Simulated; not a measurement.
Reaction (formal exchange of groups at a Te–C bond): `BNC[TeH]` + `C=O` → `O=C[TeH]` + `BNC`

Calculated with an electronic-structure code (gas phase, PBE0-D4/def2-TZVP geometries, no zero-point term in ΔE). CBS: MP2 limit from def2 TZ/QZ plus the TZ coupled-cluster correction, frozen cores. This one scheme is used for every species. Elements past krypton have def2 core potentials. For Te outer-core shells are correlated without core-valence functions, which leaves a few kJ/mol of doubt a bond. One conformer a species, not always the lowest.

```csv
level,ΔE (kJ/mol)
SCS-MP2/def2-TZVPP,-26.9
CCSD/CBS(def2),-26.7
```

What does CCSD(T)/CBS give? (An estimate is asked.)

The calculation gave: -29.3 kJ/mol. The listed levels differ from it by 2.4, 2.6 kJ/mol.

Largest T1 diagnostic among the species: 0.016.

From PBE to PBE0 (25 % exact exchange), in def2-TZVPP and without D4, ΔE moves by +10.2 kJ/mol. The D4 term adds +5.2 kJ/mol with B3LYP and +3.0 kJ/mol with PBE0; it sums over pairs of atoms, weighted by their polarisabilities, and B3LYP, whose exchange is more repulsive, gets the larger term.

B3LYP here is the variant with VWN-RPA as its local correlation; programs differ in this.

CCSD(T)/CBS has its own doubt, a few kJ/mol and more with outer-core shells, so smaller differences from it don't rank the levels.

Wall-clock times of runs on species here (4 to 10 atoms): PBE0-D4/def2-TZVPP single point (4 runs), 0.35 to 2.6 s each; PBE0-D4/def2-TZVP vibrational analysis (3 runs), 4 to 34 s each. They ran on 2 to 4 threads of Arm Neoverse V1 or Arm Neoverse V2 (where recorded). Some hosts were shared, so the times are rough. The program was a development build.
